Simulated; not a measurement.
Reactions of C₅H₇F, SMILES `CC1=C(F)C1C`.

Computed with an electronic-structure code on PBE0-D4/def2-TZVP structures; ΔE is electronic, products minus reactants. CCSD(T)/CBS adds triple-zeta CCSD(T) − MP2 to the extrapolated MP2 energy (def2 sets, frozen cores). DFT in def2-TZVPP. def2 core potentials past Kr. For Br, Sn outer-core shells are correlated without core-valence functions, which leaves a few kJ/mol of doubt a bond. Scalar relativity is left out up to krypton. One conformer a species, not always the lowest.

| reaction | CCSD(T)/CBS(def2) (kJ/mol) |
| --- | --- |
| `CC1=C(F)C1C` + `N[Si](Cl)(Cl)Cl` → `CN[Si](Cl)(Cl)Cl` + `CC1=C(F)C1` | 45 |
| `CC1=C(F)C1C` + `NBCl` → `CNBCl` + `CC1C=C1F` | 51 |
| `CC1=C(F)C1C` + `CN[SiH2]O` → `CN[SiH2]OC` + `CC1C=C1F` | ? |
| `CC1=C(F)C1C` + `[OH][SnH]([OH])[Br]` → `C[O][SnH]([OH])[Br]` + `CC1=C(F)C1` | 68 |

Question: Fill in the missing values. (An estimate is asked.)

Answer: Computed: `CC1=C(F)C1C` + `CN[SiH2]O` → `CN[SiH2]OC` + `CC1C=C1F`: +75.7 kJ/mol.

Largest T1 diagnostic: 0.012, for `C[O][SnH]([OH])[Br]`.

Wall-clock times of runs on species here: PBE0-D4/def2-TZVP vibrational analysis (8 runs), 80 s to 3.1 min each. They ran on 2 to 8 threads of various AMD EPYC and Arm Neoverse processors (where recorded), plus one NVIDIA H100 GPU for one of the runs. Some shared hosts and GPUs; development build.
